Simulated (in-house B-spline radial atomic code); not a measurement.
Inner levels of einsteinium as electrons are removed. A shift is the extra binding of the orbital against the neutral atom ([Rn] 5f5/2(6) 5f7/2(5) 7s2). The density at the nucleus is averaged over the nuclear charge. Computed with an all-electron radial atomic-structure program (B-spline basis): Dirac-Hartree-Fock, jj configuration that fills j = l - 1/2 first, finite nuclei.

A number in brackets counts the electrons of a j subshell.

| ion | configuration | shift of 3s1/2 (eV) | shift of 2p1/2 (eV) | shift of 1s1/2 (eV) | radius of 3s1/2 (bohr) | radius of 2p1/2 (bohr) | radius of 1s1/2 (bohr) | Σ<r²> (bohr²) | change of density at nucleus (bohr⁻³) |
| --- | --- | --- | --- | --- | --- | --- | --- | --- | --- |
| Es71+ | [Ar] 3d10 | 4536.68 | 4855.62 | 4959.69 | 0.12882 | 0.040188 | 0.012198 | 0.35711 | -114598 |
| Es72+ | [Ar] 3d3/2(4) 3d5/2(5) | ? | ? | ? | ? | ? | ? | ? | ? |
| Es73+ | [Ar] 3d3/2(4) 3d5/2(4) | 4893.06 | 5328.83 | 5436.52 | 0.12801 | 0.040161 | 0.012198 | 0.31595 | -106565 |
| Es74+ | [Ar] 3d3/2(4) 3d5/2(3) | 5073.12 | 5568.84 | 5678.53 | 0.12761 | 0.040146 | 0.012198 | 0.29603 | -102459 |
| Es75+ | [Ar] 3d3/2(4) 3d5/2(2) | 5254.42 | 5811.11 | 5922.94 | 0.1272 | 0.040132 | 0.012198 | 0.27652 | -98294.3 |
| Es76+ | [Ar] 3d3/2(4) 3d5/2(1) | 5436.96 | 6055.64 | 6169.74 | 0.1268 | 0.040116 | 0.012199 | 0.25743 | -94069.4 |
| Es77+ | [Ar] 3d3/2(4) | 5620.74 | 6302.43 | 6418.94 | 0.1264 | 0.040101 | 0.012199 | 0.23874 | -89784.8 |
| Es78+ | [Ar] 3d3/2(3) | ? | ? | ? | ? | ? | ? | ? | ? |
| Es79+ | [Ar] 3d3/2(2) | 5999.38 | 6811.32 | 6952.82 | 0.12555 | 0.04003 | 0.012199 | 0.20479 | -79944.9 |
| Es80+ | [Ar] 3d3/2(1) | ? | ? | ? | ? | ? | ? | ? | ? |
| Es81+ | [Ne] 3s2 3p6 | 6383.21 | 7329.38 | 7497.44 | 0.1247 | 0.039957 | 0.012199 | 0.17226 | -69820.8 |
| Es82+ | [Ne] 3s2 3p1/2(2) 3p3/2(3) | 6550.97 | 7576.1 | 7769.85 | 0.12436 | 0.039924 | 0.012198 | 0.15095 | -64143.2 |
| Es83+ | [Ne] 3s2 3p1/2(2) 3p3/2(2) | 6719.58 | 7824.5 | 8044.33 | 0.12403 | 0.03989 | 0.012197 | 0.12995 | -58405.4 |
| Es84+ | [Ne] 3s2 3p1/2(2) 3p3/2(1) | 6889.06 | 8074.59 | 8320.88 | 0.1237 | 0.039856 | 0.012195 | 0.10924 | -52607.4 |
| Es85+ | [Ne] 3s2 3p1/2(2) | 7059.39 | 8326.36 | 8599.5 | 0.12336 | 0.039822 | 0.012194 | 0.088827 | -46749.2 |

Problem. Fill in the row of Es72+.

Solution. shift of 3s1/2 (eV): 4714.25; shift of 2p1/2 (eV): 5091.09; shift of 1s1/2 (eV): 5196.91; radius of 3s1/2 (bohr): 0.12842; radius of 2p1/2 (bohr): 0.040175; radius of 1s1/2 (bohr): 0.012198; Σ<r²> (bohr²): 0.33631; change of density at nucleus (bohr⁻³): -110611.

Problem. Fill in the row of Es78+.

Solution. shift of 3s1/2 (eV): 5809.41; shift of 2p1/2 (eV): 6555.73; shift of 1s1/2 (eV): 6684.54; radius of 3s1/2 (bohr): 0.12597; radius of 2p1/2 (bohr): 0.040066; radius of 1s1/2 (bohr): 0.012199; Σ<r²> (bohr²): 0.22158; change of density at nucleus (bohr⁻³): -84900.2.

Problem. Fill in the row of Es80+.

Solution. shift of 3s1/2 (eV): 6190.65; shift of 2p1/2 (eV): 7069.21; shift of 1s1/2 (eV): 7223.79; radius of 3s1/2 (bohr): 0.12512; radius of 2p1/2 (bohr): 0.039994; radius of 1s1/2 (bohr): 0.012199; Σ<r²> (bohr²): 0.18835; change of density at nucleus (bohr⁻³): -74918.7.

Run times: 16 timed runs behind this took 0.14 to 1.7 s of wall time each (median 0.26 s), on one thread (processor not recorded).
